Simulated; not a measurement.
Reactions of CH$_{4}$BBrO (`OBCBr`).

Program: an electronic-structure code. Geometries: PBE0-D4/def2-TZVP. ΔE: electronic, gas phase. CCSD(T)/CBS adds triple-zeta CCSD(T) − MP2 to the extrapolated MP2 energy (def2 sets, frozen cores). This one scheme is used for every species. Functionals use def2-TZVPP. For Br outer-core shells are correlated without core-valence functions, which leaves a few kJ/mol of doubt a bond. Scalar relativity is left out up to krypton. One conformer a species, not always the lowest.

| reaction | ωB97X-V (kJ/mol) | CCSD/CBS(def2) (kJ/mol) | r2SCAN-D4 (kJ/mol) | PBE-D4 (kJ/mol) | CCSD(T)/CBS(def2) (kJ/mol) |
| --- | --- | --- | --- | --- | --- |
| `OBCBr` + `C=N` → `N=CBO` + `CBr` | -11 | -8 | -10 | -11 | -9 |
| `OBCBr` + NH₃ → `NCBO` + HBr | 15 | 22 | 20 | 18 | 23 |
| `OBCBr` + HCl → `ClCBr` + `BO` | 85 | 90 | 90 | 84 | 89 |
| `OBCBr` + H₂ → `CBO` + HBr | -79 | -81 | -76 | -72 | -75 |
| `OBCBr` + `C=CS` → `C=CSBO` + `CBr` | -60 | -57 | -62 | -63 | -59 |
| `OBCBr` + H–F → `OBF` + `CBr` | -148 | -141 | -148 | -138 | -138 |
| `OBCBr` + `C=C(N)S` → `C=C(N)SBO` + `CBr` | -84 | -80 | -87 | -89 | -84 |
| `OBCBr` + `CC(=N)S` → `CC(=N)SBO` + `CBr` | -57 | -54 | -61 | -61 | -56 |
| `OBCBr` + H–F → `FCBr` + `BO` | 90 | 106 | 94 | 94 | 108 |
| `OBCBr` + CH₃SH → `CSBO` + `CBr` | -65 | -61 | -69 | -69 | -63 |

Largest T1 diagnostic: 0.014, for `N=CBO`.

Wall times of runs on species here (2 to 12 atoms): PBE0-D4/def2-TZVPP single point (23 runs), 0.05 to 3.9 s each; PBE0-D4/def2-TZVP vibrational analysis (19 runs), 0.15 s to 2 min each. They ran on 2 to 4 threads of various AMD EPYC, Arm Neoverse and Intel Xeon processors (where recorded). Some hosts were shared with other jobs. The program was a development build.
